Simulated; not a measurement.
Reactions of CH$_{4}$BFOS (`COB(F)S`).

Gas-phase electronic energies from the program, PBE0-D4/def2-TZVP geometries. CBS: MP2 limit from def2 TZ/QZ plus the TZ coupled-cluster correction, frozen cores. Small cases extrapolate CCSD(T) itself. Functionals use def2-TZVPP. B3LYP here is the variant with VWN-RPA as its local correlation; programs differ in this. Open shells (•) are unrestricted, without spin–orbit coupling. Spin–orbit coupling would lower the free atoms: a little for F. For Br outer-core shells are correlated without core-valence functions, so the limit isn't a true one: a few kJ/mol of doubt a bond, and 10 to 20 or more in all where bonds break to atoms. Scalar relativity is left out up to krypton. Each species was taken in one conformer, which may not be the lowest.

```csv
reaction,B3LYP-D4 (kJ/mol),CCSD(T)/CBS(def2) (kJ/mol)
`COB(F)S` + HBr → `COB(S)Br` + H–F,66,53
`COB(F)S` + silanol → `COB(F)O[SiH3]` + H₂S,-73,-71
`COB(F)S` + HCl → `COB(F)Cl` + H₂S,-23,-22
`COB(F)S` + dimethylamine → `CN(C)B(F)S` + CH₃OH,11,8
`COB(F)S` + H₂ → `COBS` + H–F,117,109
`COB(F)S` + `BO` → `BOB(F)S` + CH₃OH,33,32
`COB(F)S` → `FBOCS`,101,101
`COB(F)S` → `CO[B]S`• + F•,686,704
`COB(F)S` + CH₃OH → `COB(S)OC` + H–F,12,5
`COB(F)S` + CH₃NH₂ → `CNB(F)S` + CH₃OH,15,14
```

Largest T1 diagnostic: 0.015, for `CO[B]S`•.

Extrapolated directly: `COB(F)S` → `CO[B]S`• + F•.

Wall-clock times of runs on species here (2 to 13 atoms): PBE0-D4/def2-TZVPP single point (21 runs), 0.05 to 6 s each on 2 to 4 threads, plus one NVIDIA H100 GPU for 2 of the runs; PBE0-D4/def2-TZVP vibrational analysis (16 runs), 0.15 s to 5.4 min each on 2 to 4 threads. They ran on various AMD EPYC, Arm Neoverse and Intel Xeon processors (where recorded). Some hosts and some GPUs were shared, so the times are rough. The program was a development build.
